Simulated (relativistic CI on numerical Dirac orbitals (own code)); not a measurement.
# Mt²⁺: sensitivity of the levels to the model

Base calculation: Dirac-Coulomb-Breit CI, KLI orbitals optimised for each configuration, a model potential for QED, valence Slater integrals scaled by 0.85, P86 correlation energy added to each configuration.

CI space (outside the closed core [Rn] 5f14): 6d5.7s2, 6d6.7s, 6d7, 6d5.7s.7p, 6d6.7p, 6d4.7s2.7p, 6d6.7d, 6d4.7s2.6f, 6d6.6f, 6d6.8s, 6d5.7s.8s, 6d4.7s2.8s, 6d3.7s2.8s2, 6d3.7s.7p.8s2, 6d2.7s2.7p.8s2, 6d2.7s2.6f.8s2. Double excitations out of closed p, d and f shells are left out; levels of such configurations are missing from the list, as are those of other unlisted configurations, and high levels can miss mixing partners.

The lowest level and the first level of each name with at least 55 % of one term (blank where a level has no safe partner in the second run):

| Level | Base (cm⁻¹) | Shift (cm⁻¹) |
| --- | --- | --- |
| 6d5.7s2 4P_5/2 | 0.0 | 0.0 |
| 6d6.7s 6D_9/2 | 67.4 | +248.5 |
| 6d6.7s 6D_7/2 | 8168.6 | +229.6 |
| 6d6.7s 4H_13/2 | 25529.8 | +222.8 |
| 6d5.7s.7p 8P°_5/2 | 38265.5 | +71.9 |
| 6d5.7s2 2I_13/2 | 44924.6 | -149.9 |

Correlation outside the listed configurations is missing or only estimated: errors of thousands of cm⁻¹ between configurations and terms are usual at this charge. Rates and lifetimes follow the computed energies and can be off by large factors. The fine structure of a lone outer electron comes out too small, for d and f at times inverted, and misplaced configurations move strength between like terms.

Problem. One thing was changed in a second run, which moved the levels as shown. Which?
A. valence Slater integrals scaled by 0.75
B. configuration mixing switched off
C. QED terms removed
D. Breit term removed

Solution. C. QED terms removed. QED shifts follow the density of s (and p1/2) electrons at the nucleus, so configurations move by their count of such electrons; where none moves, the smaller shifts of p3/2 electrons and of j = l + 1/2 against j = l − 1/2 set the pattern.

LS names give the leading component of a level, which can be under half, so a name can repeat, a term be missing and a line seem to break the LS rules.

Of two timed runs behind this, the shorter needed 2.9 s of wall time and the longer 3.1 s, on one thread of Arm Neoverse V2. The hosts were shared with other jobs, which can slow a run.
